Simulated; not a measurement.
The numbers below are computed, except where a source is named.
Ts, 117 electrons, occupied as [Rn] 5f14 6d10 7s2 7p5 (a chosen configuration; the ground configuration is not known). Level of theory: scalar-relativistic Kohn-Sham, exchange-only PBE, spin-polarised, spherical densities, finite nucleus; open shells are filled with parallel spins first (spin-orbit coupling, left out, can overturn this in heavy ions); Fermi nuclear charge, rms radius 6.13 fm (estimated from 0.836 A^(1/3) + 0.57 fm) (a radial shooting solver on a logarithmic mesh with Libxc functionals).

Local quantities along the radius. ELF = 1/(1 + alpha^2) is the electron localisation function; alpha = (tau - tau_W)/tau_unif compares the Pauli kinetic energy density with that of the uniform gas (summed over spins); r v_xc is r times the local exchange-correlation potential of spin up (hartree bohr); -r V(r) is the screened charge that the Kohn-Sham potential of spin up presents (atomic units). tau is taken from the large components.

| r (bohr) | ELF | alpha | r v_xc | -r V(r) |
|---|---|---|---|---|
| 0.001307 | 0.999 | 0.02311 | -0.2630 | 115.7 |
| 0.001533 | 0.999 | 0.02801 | -0.2825 | 115.5 |
| 0.0018 | 0.999 | 0.03454 | -0.3034 | 115.2 |
| 0.002112 | 0.998 | 0.04342 | -0.3256 | 114.9 |
| 0.002478 | 0.997 | 0.05579 | -0.3485 | 114.6 |
| 0.002908 | 0.995 | 0.07349 | -0.3718 | 114.1 |
| 0.003413 | 0.990 | 0.09950 | -0.3947 | 113.7 |
| 0.004005 | 0.981 | 0.1388 | -0.4168 | 113.1 |
| 0.0047 | 0.962 | 0.1995 | -0.4370 | 112.5 |
| 0.005471 | 0.923 | 0.2891 | -0.4540 | 111.8 |
| 0.006421 | 0.841 | 0.4354 | -0.4692 | 111.0 |
| 0.007535 | 0.699 | 0.6558 | -0.4817 | 110.1 |
| 0.008842 | 0.525 | 0.9519 | -0.4922 | 109.0 |
| 0.01038 | 0.388 | 1.257 | -0.5022 | 107.9 |
| 0.01218 | 0.333 | 1.417 | -0.5185 | 106.5 |
| 0.01429 | 0.365 | 1.319 | -0.5564 | 105.0 |
| 0.01677 | 0.475 | 1.052 | -0.6214 | 103.3 |
| 0.01968 | 0.616 | 0.7902 | -0.6991 | 101.4 |
| 0.02309 | 0.720 | 0.6234 | -0.7727 | 99.30 |
| 0.0271 | 0.759 | 0.5632 | -0.8311 | 96.93 |
| 0.03155 | 0.730 | 0.6088 | -0.8658 | 94.45 |
| 0.03702 | 0.614 | 0.7934 | -0.8784 | 91.56 |
| 0.04345 | 0.443 | 1.122 | -0.8752 | 88.40 |
| 0.05099 | 0.348 | 1.368 | -0.8865 | 84.95 |
| 0.05983 | 0.406 | 1.209 | -0.9647 | 81.25 |
| 0.07021 | 0.568 | 0.8724 | -1.092 | 77.29 |
| 0.0824 | 0.682 | 0.6833 | -1.196 | 73.05 |
| 0.09669 | 0.668 | 0.7044 | -1.237 | 68.56 |
| 0.1135 | 0.514 | 0.9733 | -1.213 | 63.85 |
| 0.1332 | 0.354 | 1.349 | -1.178 | 58.96 |
| 0.155 | 0.395 | 1.237 | -1.251 | 54.26 |
| 0.1819 | 0.589 | 0.8358 | -1.414 | 49.29 |
| 0.2135 | 0.696 | 0.6604 | -1.508 | 44.33 |
| 0.2505 | 0.636 | 0.7558 | -1.470 | 39.49 |
| 0.294 | 0.411 | 1.198 | -1.333 | 34.81 |
| 0.345 | 0.299 | 1.532 | -1.246 | 30.31 |
| 0.4049 | 0.479 | 1.043 | -1.377 | 26.10 |
| 0.4751 | 0.641 | 0.7492 | -1.499 | 22.07 |
| 0.5575 | 0.616 | 0.7896 | -1.494 | 18.32 |
| 0.6543 | 0.501 | 0.9975 | -1.407 | 14.98 |
| 0.7678 | 0.433 | 1.143 | -1.322 | 12.10 |
| 0.8939 | 0.476 | 1.049 | -1.290 | 9.777 |
| 1.049 | 0.550 | 0.9043 | -1.266 | 7.708 |
| 1.231 | 0.556 | 0.8939 | -1.208 | 5.976 |
| 1.445 | 0.504 | 0.9923 | -1.125 | 4.566 |
| 1.695 | 0.455 | 1.094 | -1.044 | 3.456 |
| 1.989 | 0.454 | 1.097 | -0.9831 | 2.607 |
| 2.334 | 0.500 | 1.001 | -0.9347 | 1.971 |
| 2.74 | 0.556 | 0.8928 | -0.8772 | 1.493 |
| 3.215 | 0.579 | 0.8533 | -0.7928 | 1.127 |
| 3.773 | 0.536 | 0.9302 | -0.6839 | 0.8467 |
| 4.392 | 0.425 | 1.163 | -0.5842 | 0.6573 |
| 5.154 | 0.256 | 1.704 | -0.5155 | 0.5426 |
| 6.048 | 0.106 | 2.899 | -0.4702 | 0.4785 |
| 7.098 | 0.029 | 5.795 | -0.3913 | 0.3933 |
| 8.329 | 0.005 | 13.89 | -0.2731 | 0.2735 |
| 9.775 | 0.001 | 40.74 | -0.1617 | 0.1617 |

On this mesh the ELF has minima near r = 0.012, 0.051, 0.13, 0.34, 0.77, 2.0 bohr, which separate the shells, and maxima near 0.027 (0.76), 0.082 (0.68), 0.21 (0.70), 0.48 (0.64), 1.2 (0.56), 3.2 (0.58).

The run behind this took 0.48 s (wall time) on one thread (processor not recorded).
